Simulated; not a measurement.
All-electron atom: Ts in [Rn] 5f14 6d10 7s2 7p5 (a chosen configuration; the ground configuration is not known). Calculated with a radial shooting solver on a logarithmic mesh with Libxc functionals: scalar-relativistic Kohn-Sham, BLYP, spin-polarised, spherical densities, point nucleus; open shells are filled with parallel spins first (spin-orbit coupling, left out, can overturn this in heavy ions).

Unscreened Slater integrals over Kohn-Sham orbitals (hartree). They are taken over the spin-up orbitals.

\begin{tabular}{lr}
integral & value \\ \hline
F0(7p,7p) & 0.31614 \\
F2(7p,7p) & 0.17036 \\
F0(7p,7s) & 0.37001 \\
G1(7p,7s) & 0.16762 \\
F0(7p,6d) & 0.38975 \\
F2(7p,6d) & 0.13047 \\
G1(7p,6d) & 0.051415 \\
G3(7p,6d) & 0.042659 \\
F0(7s,7s) & 0.48595 \\
F0(7s,6d) & 0.54686 \\
G2(7s,6d) & 0.18468 \\
F0(6d,6d) & 0.66625 \\
F2(6d,6d) & 0.35906 \\
F4(6d,6d) & 0.24397 \\
\end{tabular}

Derived for the open shells (J is the average intra-shell exchange parameter used in DFT+U). 7p: J = F2/5 = 0.03407 hartree.

The calculation behind this took 0.36 s on one thread (processor not recorded).
